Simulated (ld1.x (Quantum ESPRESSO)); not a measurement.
An all-electron radial function and its pseudo partner (Lr (Z = 103))

Columns: radius, all-electron u(r) and pseudo u(r) of the 7p shell (level -1.11 eV) of lawrencium in the configuration [Rn] 5f14 6d1 7s2 7p0; PBE, scalar-relativistic, ultrasoft scheme, ld1.x (Quantum ESPRESSO) 7.5.

```
r (bohr)  all-electron   pseudo
   0.233        0.0704  -0.0041
   0.465       -0.0991  -0.0162
   0.698       -0.0076  -0.0358
   0.930        0.1283  -0.0619
   1.162        0.1746  -0.0932
   1.395        0.1472  -0.1286
   1.628        0.0811  -0.1664
   1.860        0.0011  -0.2049
   2.093       -0.0799  -0.2432
   2.325       -0.1546  -0.2797
   2.558       -0.2210  -0.3136
   2.790       -0.2777  -0.3440
   3.023       -0.3252  -0.3706
   3.255       -0.3637  -0.3930
   3.488       -0.3939  -0.4115
   3.720       -0.4165  -0.4258
   3.953       -0.4324  -0.4365
   4.185       -0.4424  -0.4437
   4.418       -0.4473  -0.4475
   4.650       -0.4480  -0.4480
   4.883       -0.4452  -0.4452
   5.115       -0.4395  -0.4395
   5.348       -0.4317  -0.4317
   5.580       -0.4220  -0.4220
   5.813       -0.4110  -0.4110
   6.045       -0.3990  -0.3990
```

How many radial nodes do the two functions have?

The all-electron 7p function has n − l − 1 = 5 (the table is too coarse to show those close to the nucleus); the pseudo-wave has 0, since the states of the same l below it are removed with the core.

At about which radius was the pseudo-wave matched?

4.65 bohr, where the columns begin to agree (steps of 0.23 bohr).

Is the pseudo-wave norm-conserving?

No, it belongs to an ultrasoft set: the norm inside the radius is not constrained, and the difference is carried by the augmentation charge.

The run behind this took 0.99 s on one thread (processor not recorded).
